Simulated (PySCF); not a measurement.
# $^{29}$Si chemical shifts

Computed data (PySCF): structure optimised with GFN2-xTB, σ from GIAO-PBE0/pcSseg-1. No solvent, single conformer, rapidly exchanging positions averaged, non-relativistic Hamiltonian.

Shieldings were converted by a linear fit to measured shifts: $^{29}$Si: δ = 279.94 − 0.822σ (rms 8.9 ppm, 72 shifts, 25.8 ppm with the 6 outliers that the fit left out vs TMS, solution or neat liquid). Occasional misses reach two or three times the rms, and more in compound classes unlike the fitted ones.

Q: Give the $^{29}$Si shifts of `[SiH3][SiH3]`, `C=CC[P@@]1(=S)C[C@@H]1[SiH3]`, `ClC1=CC[SiH2]C1`, `[SiH3]CC#CCCl`, `C=CC[C@@H]1C=C[C@@H](Cl)[C@H]1[SiH3]`.

A: 
| compound | environment | δ (ppm) |
| --- | --- | --- |
| [SiH3][SiH3] | silicon bonded to Si, 3 H (×2) | -105.7 |
| C=CC[P@@]1(=S)C[C@@H]1[SiH3] | silicon bonded to C, 3 H | -65.7 |
| ClC1=CC[SiH2]C1 | silicon bonded to 2 C, 2 H, in a 5-membered ring | -35.8 |
| [SiH3]CC#CCCl | silicon bonded to C, 3 H | -64.2 |
| C=CC[C@@H]1C=C[C@@H](Cl)[C@H]1[SiH3] | silicon bonded to C, 3 H | -69.4 |

Q: Match the shifts -4.8, -42.5, -63.4, -105.7, -129.1 ppm to `[SiH3][SiH3]`, `C[SiH2]C#CCCl`, `ClCC1=CC[SiH2]1`, `ClC/C=C1/C[SiH2]1`, `C=C1C[SiH](Cl)C1`.

A: -4.8: C=C1C[SiH](Cl)C1 (silicon bonded to 2 C, Cl, H, in a 4-membered ring); -42.5: ClCC1=CC[SiH2]1 (silicon bonded to 2 C, 2 H, in a 4-membered ring); -63.4: C[SiH2]C#CCCl (silicon bonded to 2 C, 2 H); -105.7: [SiH3][SiH3] (silicon bonded to Si, 3 H); -129.1: ClC/C=C1/C[SiH2]1 (silicon bonded to 2 C, 2 H, in a 3-membered ring).

Cost: 10 timed runs behind this (PBE0/pcSseg-1 NMR shielding; inputs of 8 to 23 atoms) took 3 s to 2.3 min of wall time each (median 47 s), on one thread of various Arm Neoverse and Intel Xeon processors (where recorded). Some hosts were shared with other jobs, which can slow a run.
